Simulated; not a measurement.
`Cl[SiH]1CN1` + H₂ → `C1N[SiH2]1` + HCl at 400 K and 1 bar (hydrogenolysis of the Si–Cl bond).

Calculated with an electronic-structure code (gas phase, PBE0-D4/def2-TZVP geometries, no zero-point term in ΔE). CBS: MP2 limit from def2 TZ/QZ plus the TZ coupled-cluster correction, frozen cores. This one scheme is used for every species.

```csv
species,CCSD(T)/CBS energy (Eh),H − E (kJ/mol),S (J/(mol·K))
`Cl[SiH]1CN1`,-844.03308,163.1,328.6
H₂,-1.17544,38.0,139.0
`C1N[SiH2]1`,-384.79623,175.1,290.7
HCl,-460.38127,29.6,195.4
```

H − E and S are ideal-gas, rigid-rotor, harmonic terms from PBE0-D4/def2-TZVP, for one conformer and one mirror image of each species. For small species the MP2-based limit differs from directly extrapolated CCSD(T) by up to some mEh (0.8 for H₂); such offsets cancel only in part. 1 Eh = 2625.50 kJ/mol, R = 8.31446 J/(mol·K).

Q: By hand: ΔE, ΔH, ΔS and ΔG.

A: ΔE = (-384.79623) + (-460.38127) − (-844.03308) − (-1.17544) = 0.03102 Eh = 81.4 kJ/mol. Δ(H − E) = 175.1 + 29.6 − 163.1 − 38.0 = 3.6, so ΔH = 85.0 kJ/mol. ΔS = 290.7 + 195.4 − 328.6 − 139.0 = 18.5 J/(mol·K). ΔG = 85.0 − 400 × (18.5)/1000 = 77.6 kJ/mol.

Q: By hand: the equilibrium constant, and the temperature at which ΔG would vanish if ΔH and ΔS stayed fixed.

A: log₁₀ K = −ΔG/(RT ln 10) = -10.1. ΔG = 0 at ΔH/ΔS = 4595 K, far beyond where these terms or the molecules hold.

ΔH outweighs TΔS. A doubt of 5 kJ/mol in ΔE shifts log₁₀ K by 0.7 here. Other conformers and mirror images would add mixing entropy, several J/(mol·K) or more a flexible species. These are equilibria of isolated gas molecules and say nothing of rates. Largest T1 diagnostic: 0.012 (customary marks: 0.02 for closed shells, 0.045 for open ones).

Wall times of runs on species here (2 to 8 atoms): PBE0-D4/def2-TZVP relaxation (4 runs), 0.15 to 37 s each; PBE0-D4/def2-TZVP vibrational analysis (4 runs), 0.15 s to 2.3 min each. They ran on 2 threads of Arm Neoverse V1 or Intel Xeon Platinum 8259CL (where recorded). Some hosts were shared with other jobs. The program was a development build.
